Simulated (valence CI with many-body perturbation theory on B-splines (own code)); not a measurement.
E1 transitions of Hs XCVI

Level of theory: relativistic CI+MBPT: three valence electrons over a frozen Dirac-Fock core [Ne], radial functions for each j: 11 s, 11 p, 10 d, 8 f, 5 g, 2 h, with the one-electron correlation potential Σ1 (screened to all orders), the two-electron term Σ2, the three-electron term Σ3, Breit, model QED; selected single and double excitations, second order for the rest, scaled by the run's own slope (own B-spline code, finite nucleus).

The last digits are not significant, and no measured levels were compared; by estimate large intervals hold to a few tenths of a per cent, small ones and those within an open d or f shell to about a per cent.

Lines 51 to 100 of 571 in falling wavelength, among levels below 81233 × 10³ cm⁻¹, chosen from the strongest by gf and those to the six lowest levels. Wavelengths and rates use the calculated energies. Electric multipoles are in the length gauge with retardation, E1 and E2 with the static RPA response of the core. Weak lines are less certain than strong ones. Lines between different terms over intervals too small for the method are left out, as are lines whose strength nearly cancels. The highest levels of a list are the least certain.

Levels are named by their leading jj configuration (3d3/2^4 stands for four electrons in 3d with j = 3/2), which in mixed levels can hold well under half, so a name can repeat and another be missing. Letters in brackets count levels of one name in rising energy.

| λ vac (nm) | Upper | Lower | A (s⁻¹) | S (a.u.) with core polarisation | S without |
| --- | --- | --- | --- | --- | --- |
| 1.563 | (3d3/2 3d5/2^2) J=11/2 | (3p3/2 3d3/2 3d5/2) J=9/2 [b] | 3.18e+12 | 7.18e-02 | 7.24e-02 |
| 1.558 | (3s 3d3/2 3d5/2) J=7/2 [c] | (3s 3p3/2 3d3/2) J=5/2 [c] | 2.04e+12 | 3.05e-02 | 3.08e-02 |
| 1.557 | (3s 3d3/2 3d5/2) J=5/2 [b] | (3s 3p3/2 3d3/2) J=5/2 [c] | 7.85e+11 | 8.78e-03 | 8.85e-03 |
| 1.557 | (3p1/2 3d3/2 3d5/2) J=5/2 [b] | (3p1/2 3p3/2 3d3/2) J=3/2 [b] | 9.24e+11 | 1.03e-02 | 1.04e-02 |
| 1.556 | (3s 3d5/2^2) J=3/2 | (3s 3p3/2 3d5/2) J=3/2 [b] | 1.19e+12 | 8.84e-03 | 8.91e-03 |
| 1.555 | (3d3/2 3d5/2^2) J=5/2 [a] | (3p3/2 3d3/2 3d5/2) J=3/2 [b] | 2.36e+12 | 2.62e-02 | 2.65e-02 |
| 1.553 | (3p3/2 3d5/2^2) J=7/2 [b] | (3p3/2^2 3d5/2) J=5/2 [b] | 4.67e+12 | 6.91e-02 | 6.96e-02 |
| 1.552 | (3p1/2 3d5/2^2) J=7/2 | (3p1/2 3p3/2 3d5/2) J=5/2 [b] | 2.37e+12 | 3.50e-02 | 3.53e-02 |
| 1.549 | (3d3/2 3d5/2^2) J=5/2 [b] | (3p3/2 3d3/2 3d5/2) J=3/2 [c] | 1.35e+12 | 1.49e-02 | 1.50e-02 |
| 1.547 | (3p1/2 3d5/2^2) J=5/2 | (3p1/2 3p3/2 3d5/2) J=3/2 [b] | 7.47e+11 | 8.18e-03 | 8.25e-03 |
| 1.546 | (3p3/2 3d3/2 3d5/2) J=7/2 [b] | (3p3/2^2 3d3/2) J=7/2 | 1.25e+12 | 1.82e-02 | 1.83e-02 |
| 1.542 | (3s 3p1/2 3d5/2) J=3/2 | (3s 3p1/2 3p3/2) J=1/2 | 1.76e+12 | 1.28e-02 | 1.29e-02 |
| 1.542 | (3d3/2^2 3d5/2) J=5/2 [a] | (3p3/2 3d3/2^2) J=5/2 | 7.78e+11 | 8.45e-03 | 8.52e-03 |
| 1.539 | (3s 3p1/2 3d5/2) J=5/2 [a] | (3s 3p1/2 3p3/2) J=5/2 | 6.80e+10 | 7.35e-04 | 7.41e-04 |
| 1.539 | (3p3/2 3d3/2 3d5/2) J=5/2 [a] | (3p3/2^2 3d3/2) J=3/2 [a] | 7.56e+11 | 8.16e-03 | 8.22e-03 |
| 1.535 | (3s 3d3/2 3d5/2) J=1/2 | (3s 3p3/2 3d3/2) J=1/2 [b] | 2.01e+12 | 7.18e-03 | 7.24e-03 |
| 1.532 | (3d3/2 3d5/2^2) J=7/2 [a] | (3p3/2 3d3/2 3d5/2) J=5/2 [a] | 7.85e+11 | 1.12e-02 | 1.12e-02 |
| 1.531 | (3p3/2 3d3/2 3d5/2) J=3/2 [c] | (3p3/2^2 3d3/2) J=3/2 [b] | 1.69e+12 | 1.20e-02 | 1.21e-02 |
| 1.529 | (3p3/2 3d5/2^2) J=5/2 [b] | (3p3/2^2 3d5/2) J=3/2 | 1.46e+12 | 1.55e-02 | 1.56e-02 |
| 1.527 | (3s 3d5/2^2) J=9/2 | (3s 3p3/2 3d5/2) J=7/2 [a] | 2.67e+12 | 4.69e-02 | 4.73e-02 |
| 1.525 | (3p3/2 3d5/2^2) J=5/2 [a] | (3p3/2^2 3d5/2) J=7/2 | 9.72e+11 | 1.02e-02 | 1.03e-02 |
| 1.525 | (3s 3d3/2 3d5/2) J=5/2 [b] | (3s 3p3/2 3d3/2) J=3/2 [b] | 1.23e+12 | 1.29e-02 | 1.30e-02 |
| 1.524 | (3d3/2 3d5/2^2) J=7/2 [b] | (3p3/2 3d3/2 3d5/2) J=9/2 [b] | 5.22e+11 | 7.31e-03 | 7.37e-03 |
| 1.522 | (3d3/2^2 3d5/2) J=5/2 [a] | (3p3/2 3d3/2^2) J=3/2 [a] | 1.32e+12 | 1.38e-02 | 1.39e-02 |
| 1.521 | (3d3/2^2 3d5/2) J=9/2 | (3p3/2 3d3/2^2) J=7/2 | 2.27e+12 | 3.95e-02 | 3.98e-02 |
| 1.520 | (3p3/2 3d5/2^2) J=7/2 [a] | (3p3/2^2 3d5/2) J=9/2 | 5.56e+11 | 7.71e-03 | 7.77e-03 |
| 1.520 | (3p1/2 3d3/2 3d5/2) J=5/2 [a] | (3p1/2 3p3/2 3d3/2) J=3/2 [a] | 1.18e+12 | 1.23e-02 | 1.24e-02 |
| 1.520 | (3s 3d5/2^2) J=3/2 | (3s 3p3/2 3d5/2) J=1/2 | 1.18e+12 | 8.17e-03 | 8.24e-03 |
| 1.519 | (3p3/2 3d5/2^2) J=7/2 [a] | (3p3/2^2 3d5/2) J=7/2 | 6.95e+11 | 9.63e-03 | 9.71e-03 |
| 1.519 | (3s 3p3/2 3d5/2) J=1/2 | (3s 3p3/2^2) J=1/2 | 2.51e+12 | 8.69e-03 | 8.76e-03 |
| 1.517 | (3s 3d5/2^2) J=7/2 | (3s 3p3/2 3d5/2) J=7/2 [b] | 1.25e+12 | 1.73e-02 | 1.74e-02 |
| 1.517 | (3p3/2 3d3/2 3d5/2) J=5/2 [d] | (3p3/2^2 3d3/2) J=3/2 [b] | 2.39e+12 | 2.47e-02 | 2.49e-02 |
| 1.514 | (3p1/2 3d3/2 3d5/2) J=9/2 | (3p1/2 3p3/2 3d3/2) J=7/2 | 2.04e+12 | 3.50e-02 | 3.52e-02 |
| 1.514 | (3d3/2 3d5/2^2) J=7/2 [b] | (3p3/2 3d3/2 3d5/2) J=5/2 [c] | 6.20e+11 | 8.49e-03 | 8.56e-03 |
| 1.514 | (3d3/2^2 3d5/2) J=7/2 | (3p3/2 3d3/2^2) J=5/2 | 1.78e+12 | 2.44e-02 | 2.46e-02 |
| 1.513 | (3d3/2^2 3d5/2) J=7/2 | (3p3/2 3d3/2^2) J=7/2 | 5.50e+11 | 7.52e-03 | 7.58e-03 |
| 1.511 | (3p3/2 3d5/2^2) J=9/2 | (3p3/2^2 3d5/2) J=9/2 | 2.45e+12 | 4.18e-02 | 4.22e-02 |
| 1.510 | (3p3/2 3d5/2^2) J=9/2 | (3p3/2^2 3d5/2) J=7/2 | 1.47e+12 | 2.50e-02 | 2.52e-02 |
| 1.510 | (3s 3p3/2 3d5/2) J=5/2 [a] | (3s 3p3/2^2) J=5/2 | 1.78e+12 | 1.81e-02 | 1.82e-02 |
| 1.509 | (3p1/2 3d5/2^2) J=9/2 | (3s 3d3/2 3d5/2) J=7/2 [a] | 1.34e+12 | 2.26e-02 | 2.28e-02 |
| 1.509 | (3p3/2 3d3/2 3d5/2) J=7/2 [c] | (3p3/2^2 3d3/2) J=5/2 | 3.43e+12 | 4.66e-02 | 4.69e-02 |
| 1.509 | (3p3/2^2 3d5/2) J=3/2 | (3p3/2^3) J=3/2 | 3.22e+12 | 2.18e-02 | 2.20e-02 |
| 1.508 | (3d3/2^2 3d5/2) J=5/2 [b] | (3p3/2 3d3/2^2) J=3/2 [b] | 2.25e+12 | 2.29e-02 | 2.31e-02 |
| 1.506 | (3p3/2 3d3/2 3d5/2) J=5/2 [c] | (3p3/2^2 3d3/2) J=5/2 | 1.72e+12 | 1.74e-02 | 1.75e-02 |
| 1.506 | (3s 3d3/2 3d5/2) J=7/2 [b] | (3s 3p3/2 3d3/2) J=5/2 [b] | 2.67e+12 | 3.60e-02 | 3.63e-02 |
| 1.506 | (3d3/2 3d5/2^2) J=5/2 [b] | (3p3/2 3d3/2 3d5/2) J=5/2 [c] | 7.96e+11 | 8.05e-03 | 8.12e-03 |
| 1.506 | (3p3/2 3d5/2^2) J=5/2 [b] | (3p3/2^2 3d5/2) J=5/2 [a] | 2.30e+12 | 2.32e-02 | 2.34e-02 |
| 1.504 | (3p3/2 3d5/2^2) J=3/2 [a] | (3p3/2^2 3d5/2) J=5/2 [a] | 2.32e+12 | 1.56e-02 | 1.57e-02 |
| 1.504 | (3p3/2 3d3/2 3d5/2) J=1/2 [b] | (3p3/2^2 3d3/2) J=3/2 [b] | 2.63e+12 | 8.82e-03 | 8.89e-03 |
| 1.503 | (3d3/2 3d5/2^2) J=3/2 [b] | (3p3/2 3d3/2 3d5/2) J=1/2 [b] | 1.38e+12 | 9.28e-03 | 9.35e-03 |

Run time: the calculation behind this took 89 s on one thread of Arm Neoverse V1. The host was shared, so the time is rough.
